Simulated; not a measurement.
Fm+, configuration [Rn] 5f12 7s1 (the NIST ground configuration). All-electron calculation, scalar-relativistic Kohn-Sham, exchange-only r2SCAN, spin-polarised, spherical densities, finite nucleus; open shells are filled with parallel spins first (spin-orbit coupling, left out, can overturn this in heavy ions); meta-GGA in the generalised Kohn-Sham scheme; Fermi nuclear charge, rms radius 5.89 fm (estimated from 0.836 A^(1/3) + 0.57 fm). Program: a radial shooting solver on a logarithmic mesh with Libxc functionals.

Normalised radial functions P(r) = r R(r), r in bohr:

```
   r/bohr * 6s down, o 6p up, + 5f down (the largest magnitude, 1.04, reaches the edge; | marks zero, & curves that meet)
0.0005871                             & *
0.0008085                             & *
 0.001113                             & *
 0.001533                             &  *
 0.002112                             &  *
 0.002908                             &   *
 0.004005                             +o  *
 0.005515                             +o  *
 0.007595                             + o*
  0.01046                             +*o
   0.0144                            *+  o
  0.01984                          *  +   o
  0.02732                        *    +   o
  0.03762                        *    |+ o
   0.0518                            *o+
  0.07134                         o   |  + *
  0.09746                       o     |     + *
   0.1342                          o  | *       +
   0.1848                    *        |    o        +
   0.2545                    *        |       o   +
   0.3505                            o| +    *
   0.4827                +o           |              *
   0.6648     +                o      *
   0.9155   +   *                     |          o
    1.261  *      +                   |                      o
    1.736             *  +            |                    o
    2.391                       &     |           o
    3.293                          + *|   o
    4.535                            +*o
    6.245                             &
      8.6                             &
    11.84                             &
```

6s down: eigenvalue -66.123 eV, 5 radial nodes at r = 0.0131, 0.0551, 0.142, 0.311, 0.664 bohr, <r> = 1.26 bohr, 90 % of the charge inside 1.80 bohr. 6p up: eigenvalue -31.979 eV, 4 radial nodes at r = 0.0532, 0.151, 0.342, 0.762 bohr, <r> = 1.60 bohr, 90 % of the charge inside 2.34 bohr. 5f down: eigenvalue -9.567 eV, 1 radial node at r = 0.370 bohr, <r> = 1.12 bohr, 90 % of the charge inside 1.82 bohr.

The calculation behind this took 0.32 s on one thread (processor not recorded).
